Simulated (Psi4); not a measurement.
H3Si, charge +1, singlet, at a GFN2-xTB geometry (a state made from the parent by changing its charge); HF/aug-cc-pVDZ (Psi4).

The Psi4 input:
```
memory 2 GB

molecule {
1 1
  Si    0.00000000   -0.00000000   -0.00000000
  H    -0.00225122    1.46487536   -0.01035909
  H     1.26905148   -0.73079251   -0.03772063
  H    -1.26680026   -0.73408285    0.04807972
}

set basis aug-cc-pvdz
set puream false

energy('scf')
print_variables()
```

**Question.** Write the output that Psi4 gives for this input, abridged.

**Answer.** 
```
   => Loading Basis Set <=

    Name: AUG-CC-PVDZ
    Role: ORBITAL
    Keyword: BASIS

         ---------------------------------------------------------
                                   SCF
               by Justin Turney, Rob Parrish, Andy Simmonett
                          and Daniel G. A. Smith
                              RHF Reference
         ---------------------------------------------------------

  ==> Geometry <==

    Molecular point group: c2v
    Full point group: C2v

    Geometry (in Angstrom), charge = 1, multiplicity = 1:

       Center              X                  Y                   Z               Mass
    ------------   -----------------  -----------------  -----------------  -----------------
         SI           0.000000000000    -0.000000000000    -0.000000000000    27.976926534650
         H            0.000000000000    -1.268652494209     0.732456856899     1.007825032230
         H           -0.000000000000     1.268652494209     0.732456856899     1.007825032230
         H            0.000000000000     0.000000000000    -1.464913713799     1.007825032230

  Running in c2v symmetry.

  Rotational constants: A =      5.19632  B =      5.19632  C =      2.59816 [cm^-1]
  Rotational constants: A = 155781.79720  B = 155781.79629  C =  77890.89837 [MHz]
  Nuclear repulsion =   15.797520639907447

  Charge       = 1
  Multiplicity = 1
  Electrons    = 16
  Nalpha       = 8
  Nbeta        = 8

  ==> Algorithm <==

  SCF Algorithm Type is DF.
  DIIS enabled.
  MOM disabled.
  Fractional occupation disabled.
  Guess Type is SAD.
  Energy threshold   = 1.00e-06
  Density threshold  = 1.00e-06
  Integral threshold = 1.00e-12

  ==> Primary Basis <==

  Basis Set: AUG-CC-PVDZ
    Blend: AUG-CC-PVDZ
    Number of shells: 26
    Number of basis functions: 56
    Number of Cartesian functions: 56
    Spherical Harmonics?: false
    Max angular momentum: 2

   => Loading Basis Set <=

    Name: (AUG-CC-PVDZ AUX)
    Role: JKFIT
    Keyword: DF_BASIS_SCF

  ==> Integral Setup <==

  SCF_SUBTYPE=INCORE selected. In-core MEM_DF algorithm will be used.
  Using in-core AOs.

  ==> MemDFJK: Density-Fitted J/K Matrices <==

    J tasked:                   Yes
    K tasked:                   Yes
    wK tasked:                   No
    Algorithm:                 Core
    Schwarz Cutoff:           1E-12
    Mask sparsity (%):       0.0000
    Fitting Condition:        1E-10

   => Auxiliary Basis Set <=

  Basis Set: (AUG-CC-PVDZ AUX)
    Blend: AUG-CC-PVDZ-JKFIT
    Number of shells: 76
    Number of basis functions: 255
    Number of Cartesian functions: 255
    Spherical Harmonics?: false
    Max angular momentum: 3

  Minimum eigenvalue in the overlap matrix is 4.5357225405E-04.
  Reciprocal condition number of the overlap matrix is 5.5709856200E-05.
    Using symmetric orthogonalization.

  ==> Pre-Iterations <==

  SCF Guess: Superposition of Atomic Densities via on-the-fly atomic UHF (no occupation information).

   -------------------------
    Irrep   Nso     Nmo
   -------------------------
     A1        27      27
     A2         4       4
     B1        10      10
     B2        15      15
   -------------------------
    Total      56      56
   -------------------------

  ==> Iterations <==

                           Total Energy        Delta E     RMS |[F,P]|

   @DF-RHF iter SAD:  -290.09360823657806   -2.90094e+02   0.00000e+00
   @DF-RHF iter   1:  -290.31558120426985   -2.21973e-01   4.81948e-03 ADIIS/DIIS
   @DF-RHF iter   2:  -290.34649486179580   -3.09137e-02   1.04419e-03 ADIIS/DIIS
   @DF-RHF iter   3:  -290.34808784810974   -1.59299e-03   2.19203e-04 ADIIS/DIIS
   @DF-RHF iter   4:  -290.34816156849820   -7.37204e-05   4.48490e-05 DIIS
   @DF-RHF iter   5:  -290.34816522781591   -3.65932e-06   6.89796e-06 DIIS
   @DF-RHF iter   6:  -290.34816531044282   -8.26269e-08   5.30087e-07 DIIS
  Energy and wave function converged.

  ==> Post-Iterations <==

    Orbital Energies [Eh]
    ---------------------

    Doubly Occupied:

       1A1   -69.128327     2A1    -6.470636     1B1    -4.577746
       3A1    -4.574037     1B2    -4.574037     4A1    -0.990740
       5A1    -0.774926     2B2    -0.774926

    Virtual:

       2B1    -0.245440     6A1    -0.111030     7A1    -0.087294
       3B2    -0.087294     8A1    -0.081967     4B2    -0.060675
       9A1    -0.060675     3B1    -0.060341    10A1    -0.010808
       1A2    -0.003991     4B1    -0.003991    11A1     0.003233
       5B2     0.003233    12A1     0.123836    13A1     0.132842
      14A1     0.162907     6B2     0.162907     7B2     0.181750
      15A1     0.181750     8B2     0.217958     5B1     0.246485
       2A2     0.246485     6B1     0.256325    16A1     0.304864
       7B1     0.308859     9B2     0.332732    17A1     0.332732
       3A2     0.450152     8B1     0.450152    18A1     0.519499
      10B2     0.519499    19A1     0.669750    11B2     0.716250
      20A1     0.716250    21A1     0.849169    22A1     0.934987
      12B2     1.033862    23A1     1.033862    13B2     1.528338
       9B1     1.609039    10B1     1.695082     4A2     1.695082
      24A1     1.793896    14B2     1.793896    25A1     1.824224
      15B2     2.099172    26A1     2.099172    27A1     2.314709

    Final Occupation by Irrep:
             A1    A2    B1    B2
    DOCC [     5,    0,    1,    2 ]
    NA   [     5,    0,    1,    2 ]
    NB   [     5,    0,    1,    2 ]

  @DF-RHF Final Energy:  -290.34816531044282

   => Energetics <=

    Nuclear Repulsion Energy =             15.7975206399074466
    One-Electron Energy =                -428.5606183130155387
    Two-Electron Energy =                 122.4149323626652404
    Total Energy =                       -290.3481653104428233

Computation Completed

Properties will be evaluated at   0.000000,   0.000000,   0.000000 [a0]

Properties computed using the SCF density matrix

 Multipole Moments:

 ------------------------------------------------------------------------------------
     Multipole            Electronic (a.u.)      Nuclear  (a.u.)        Total (a.u.)
 ------------------------------------------------------------------------------------

 L = 1.  Multiply by 2.5417464519 to convert [e a0] to [Debye]
 Dipole X            :          0.0000000            0.0000000            0.0000000
 Dipole Y            :          0.0000000            0.0000000            0.0000000
 Dipole Z            :          0.0000000            0.0000000            0.0000000
 Magnitude           :                                                    0.0000000

 ------------------------------------------------------------------------------------

  Variable Map:
  ----------------------------------------------------------------------------
  "CURRENT ENERGY"           =>    -290.348165310443
  "CURRENT REFERENCE ENERGY" =>    -290.348165310443
  "DD SOLVATION ENERGY"      =>       0.000000000000
  "HF KINETIC ENERGY"        =>     290.250121093729
  "HF POTENTIAL ENERGY"      =>    -580.598286404172
  "HF TOTAL ENERGY"          =>    -290.348165310443
  "HF VIRIAL RATIO"          =>       2.000337792165
  "NUCLEAR REPULSION ENERGY" =>      15.797520639907
  "ONE-ELECTRON ENERGY"      =>    -428.560618313016
  "PCM POLARIZATION ENERGY"  =>       0.000000000000
  "PE ENERGY"                =>       0.000000000000
  "SCF ITERATION ENERGY"     =>    -290.348165310443
  "SCF ITERATIONS"           =>       6.000000000000
  "SCF TOTAL ENERGY"         =>    -290.348165310443
  "TWO-ELECTRON ENERGY"      =>     122.414932362665

  Array Variable Map:
  ----------------------------------------------------------------------------
  "CURRENT DIPOLE"           =>       0.000000000000 ... 0.000000001352 1 by 3
  "SCF DIPOLE"               =>       0.000000000000 ... 0.000000001352 1 by 3
  "SCF TOTAL ENERGIES"       =>    -290.093608236578 ... -290.348165310443 1 by 7
```
